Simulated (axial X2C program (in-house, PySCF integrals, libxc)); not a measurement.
**Basis sets for RgH**

All values come from calculations with an in-house relativistic program for diatomic molecules, spin-free (one-electron X2C) or two-component (2c: spin–orbit coupling with atomic mean-field Coulomb and Gaunt terms, which also bring small scalar terms), in Dyall basis sets with cores contracted in-house; open shells are unrestricted.

```
Hamiltonian  level    Dyall basis           state  Re (Å)  ωe (cm⁻¹)  De (eV)
  spin-free     HF  Rg v2z, H v2z  M_S = 0, Λ = 0   1.520     2832.6     2.00
  spin-free   PBE0  Rg v2z, H v2z  M_S = 0, Λ = 0   1.527     2762.7     3.34
         2c     HF  Rg v2z, H v2z           Ω = 0   1.529     2756.6     1.46
         2c   PBE0  Rg v2z, H v2z           Ω = 0   1.537     2671.4     2.66
```

In the other basis sets:

```json
{"Hamiltonian": "spin-free", "level": "HF", "Dyall basis": "Rg cv3z, H v3z", "state": "M_S = 0, Λ = 0", "Re (Å)": "1.514", "ωe (cm⁻¹)": "2833.3", "De (eV)": "2.05"}
{"Hamiltonian": "spin-free", "level": "PBE0", "Dyall basis": "Rg cv3z, H v3z", "state": "M_S = 0, Λ = 0", "Re (Å)": "1.521", "ωe (cm⁻¹)": "2760.5", "De (eV)": "3.40"}
{"Hamiltonian": "2c", "level": "HF", "Dyall basis": "Rg cv3z, H v3z", "state": "Ω = 0", "Re (Å)": "1.521", "ωe (cm⁻¹)": "2760.1", "De (eV)": "1.51"}
{"Hamiltonian": "2c", "level": "PBE0", "Dyall basis": "Rg cv3z, H v3z", "state": "Ω = 0", "Re (Å)": "1.529", "ωe (cm⁻¹)": "2674.0", "De (eV)": "2.75"}
```

(1) How far does the basis move Re and ωe?

Each entry is the lowest single determinant of a limited PBE0 search at one distance. De goes to single-determinant-based atoms at the same level (for ions the charge split of lowest energy) and is withheld (n/a) where an atom does not fit its ground term or J level. Main or longest-lived isotopes. The functionals have no current term, which raises determinants with orbital currents.

## Answers

(1) HF spin-free, Rg v2z, H v2z to Rg cv3z, H v3z: ΔRe -0.006 Å, Δωe 0.7 cm⁻¹; PBE0 spin-free, Rg v2z, H v2z to Rg cv3z, H v3z: ΔRe -0.006 Å, Δωe -2.2 cm⁻¹; HF 2c, Rg v2z, H v2z to Rg cv3z, H v3z: ΔRe -0.008 Å, Δωe 3.5 cm⁻¹; PBE0 2c, Rg v2z, H v2z to Rg cv3z, H v3z: ΔRe -0.008 Å, Δωe 2.6 cm⁻¹.

Cost: 8 timed runs behind this (inputs of 2 atoms) took 1.6 to 7.8 s of wall time each (median 3.7 s), on one thread of Intel Xeon at 2.3 GHz. The hosts were shared, so the times are rough.
